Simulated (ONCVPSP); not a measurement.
## What one change does to a pseudopotential (Np, ONCV)

* Element: Np
* Generator: ONCVPSP 4.0.1
* Type: optimised norm-conserving Vanderbilt (ONCV)
* Functional: PBE
* Relativity: fully relativistic
* Frozen core: [Rn]
* Valence charge: 7
* Reference configuration: 5f4 6d1 7s1 (charge +1)
* Partial waves: 7s: rc 3.55 bohr, ncon 4, nbas 8, qcut 2 1/bohr, 2 projectors, debl 0.7 Ha; p scattering state at 0.09 Ha: rc 3.40 bohr, ncon 3, nbas 7, qcut 2.7 1/bohr, 2 projectors, debl 2.1 Ha; 6d: rc 2.85 bohr, ncon 3, nbas 7, qcut 3.4 1/bohr, 2 projectors, debl 3.8 Ha; 5f: rc 1.60 bohr, ncon 3, nbas 8, qcut 12.1 1/bohr, 2 projectors, debl 2 Ha
* Local potential: polynomial inside 1.35 bohr (lpopt 4, dvloc0 3 Ha)
* Core correction: none

Open shells are filled in proportion to 2j + 1.

In the p channel the program set the typed energies aside and used 0.050, 2.150 Ha (j = l + 1/2; the other j can differ).

All-electron outer shells of the reference configuration (PBE, scalar-relativistic, ld1.x):

| shell | level (eV) | outermost node (bohr) | outermost maximum (bohr) |
| --- | --- | --- | --- |
| 6p | -30.17 | 0.87 | 1.58 |
| 5f | -10.42 | 0.43 | 1.02 |
| 7s | -9.45 | 1.70 | 3.25 |
| 6d | -7.90 | 1.05 | 2.29 |

Change: core correction polynomial model core, fcfact 0.4.

Cutoffs: the cutoffs (Ha) at which the residual kinetic energy of the hardest occupied pseudo-wave falls to 1 and 0.1 mHa per electron; they do not see the model core or the augmentation charge, which bear on the density cutoff. Errors are all-electron minus pseudo energies relative to the spin-unpolarised reference configuration.

Question: What does the change do?

Answer: The potential gets neither clearly harder nor softer (49 Ha and 56 Ha → 49 Ha and 56 Ha); both files keep a bound ghost (p, s); of the 4 tests that both files solve, the error grows in 0 and shrinks in 4 by more than 15 % and 0.3 meV (median size 71.3 → 17.9 meV). Exchange and correlation are not linear in the density, so unscreening with the valence charge alone errs where core and valence overlap; a model core restores that term. A model core, the more so a compact one, raises the density cutoff, which this test does not measure.

```csv
quantity,base,changed
"cutoff, loose",49 Ha,49 Ha
"cutoff, tight",56 Ha,56 Ha
bound ghosts,"s, p3/2, p1/2","s, p3/2, p1/2"
GHOST(+) flags under 300 eV,"s at 34.3 eV, p3/2 at 74.4 eV","s at 34.3 eV, p3/2 at 74.4 eV"
"error for 5f4 6d1 7s2, meV [ΔE -6.83 eV]",+26,-7.5
"error for 5f4 6d1 7s0, meV [ΔE 12.26 eV]",+114,-17
"error for 5f4 6d0 7s0, meV [ΔE 30.57 eV]",+473,-146
"error for 5f4 6d2 7s0, meV [ΔE 1.65 eV]",+29,-18
s: phases at 3.61 bohr within 0.05 rad from the reference energy up to (Ha; the scan ends near 5),0.9,0.9
p3/2: phases at 3.44 bohr within 0.05 rad from the reference energy up to (Ha; the scan ends near 5),2.3,2.3
p1/2: phases at 3.44 bohr within 0.05 rad from the reference energy up to (Ha; the scan ends near 5),2.8,2.8
d5/2: phases at 2.89 bohr within 0.05 rad from the reference energy up to (Ha; the scan ends near 5),1.4,1.4
d3/2: phases at 2.89 bohr within 0.05 rad from the reference energy up to (Ha; the scan ends near 5),to the end of the scan,to the end of the scan
f7/2: phases at 1.62 bohr within 0.05 rad from the reference energy up to (Ha; the scan ends near 5),to the end of the scan,to the end of the scan
f5/2: phases at 1.62 bohr within 0.05 rad from the reference energy up to (Ha; the scan ends near 5),to the end of the scan,to the end of the scan
```

 A true bound ghost makes a file unfit for plane-wave use even where its test errors are small: the radial tests pick states by their node count and pass the ghost by.

The phases are scanned on a grid, which can step over a narrow ghost, so a range of agreement may be shorter than given.

Run times: two timed runs behind this took 13 s of wall time each, on one thread (processor not recorded).
